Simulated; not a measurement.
Reaction (formal exchange of groups at a B–Si bond): `FCO[SiH2]BCl` + `O=CO` → `O=CBCl` + `O[SiH2]OCF`

Computed with an electronic-structure code on PBE0-D4/def2-TZVP structures; ΔE is electronic, products minus reactants. CCSD(T)/CBS is the MP2 limit (def2-TZVPP, def2-QZVPP) plus CCSD(T) − MP2 in def2-TZVPP, frozen cores. This one scheme is used for every species. Functionals use def2-TZVPP. B3LYP here is the variant with VWN-RPA as its local correlation; programs differ in this. One conformer a species, not always the lowest.

`FCO[SiH2]BCl`:

```xyz
11

F    -1.392    1.347   -0.539
C    -0.628    1.675    0.567
O     0.564    1.006    0.540
Si    0.657   -0.657    0.457
B     0.326   -1.402   -1.386
Cl    0.157   -3.129   -1.532
H    -0.434    2.749    0.526
H    -1.229    1.409    1.446
H    -0.320   -1.238    1.425
H     2.038   -0.988    0.891
H     0.261   -0.771   -2.396
```

`O=CO`:

Z-matrix (Å, degrees):
```
C
O 1 1.194
O 1 1.335 2 125.1
H 1 1.099 2 125.1 3 -180.0
H 3 0.969 1 107.3 2 0.0
```

`O=CBCl`:

```xyz
6

O     0.463    1.598   -0.598
C     0.668    0.462   -0.234
B    -0.593   -0.456    0.033
Cl   -0.873   -0.989    1.658
H     1.709    0.117   -0.041
H    -1.375   -0.732   -0.819
```

`O[SiH2]OCF`:

Z-matrix (Å, degrees):
```
Si
O 1 1.653
O 1 1.640 2 111.8
H 1 1.475 2 111.6 3 -117.3
H 1 1.480 2 103.2 3 120.7
C 2 1.373 1 125.6 3 56.3
H 3 0.958 1 118.2 2 71.4
F 6 1.376 2 110.5 1 68.0
H 6 1.092 2 108.5 1 -174.3
H 6 1.096 2 111.9 1 -51.0
```

Is it downhill or uphill in electronic energy at CCSD(T)/CBS, and by how much? (Estimate.)

The calculation gave: Downhill: ΔE = -86.4 kJ/mol.

What do these levels give: PBE0-D4, B3LYP-D4, ωB97M-V, B2PLYP, PBE, PBE0, HF/def2-TZVPP, SCS-MP2/def2-TZVPP, CCSD/def2-TZVPP, MP2/def2-QZVPP, SCS-MP2/def2-QZVPP, MP2/CBS(def2)? (Estimate.)

The calculation gave: PBE0-D4 -63.0, B3LYP-D4 -77.1, ωB97M-V -80.3, B2PLYP -83.4, PBE -57.8, PBE0 -64.1, HF/def2-TZVPP -91.2, SCS-MP2/def2-TZVPP -91.0, CCSD/def2-TZVPP -85.8, MP2/def2-QZVPP -91.3, SCS-MP2/def2-QZVPP -93.9, MP2/CBS(def2) -92.2 kJ/mol.

Largest T1 diagnostic among the species: 0.016.

From PBE to PBE0 (25 % exact exchange), in def2-TZVPP and without D4, ΔE moves by −6.3 kJ/mol.

Wall-clock times of runs on species here (5 to 11 atoms): PBE0-D4/def2-TZVPP single point (4 runs), 1.5 to 3.9 s each on 2 to 4 threads; B97M-V/def2-TZVPP single point (2 runs), 3.7 to 4.4 s each on 2 threads; wB97M-V/def2-TZVPP single point (4 runs), 4.5 to 15 s each on 2 to 4 threads; PBE0-D4/def2-TZVP vibrational analysis (2 runs), 43 to 51 s each on 2 threads; PBE0-D4/def2-TZVP relaxation (4 runs), 11 s to 4.4 min each on 2 to 4 threads; CCSD(T)/def2-QZVPP single point, 8 min on 2 threads. They ran on various AMD EPYC, Arm Neoverse and Intel Xeon processors. The hosts were shared, and the program was a development build.
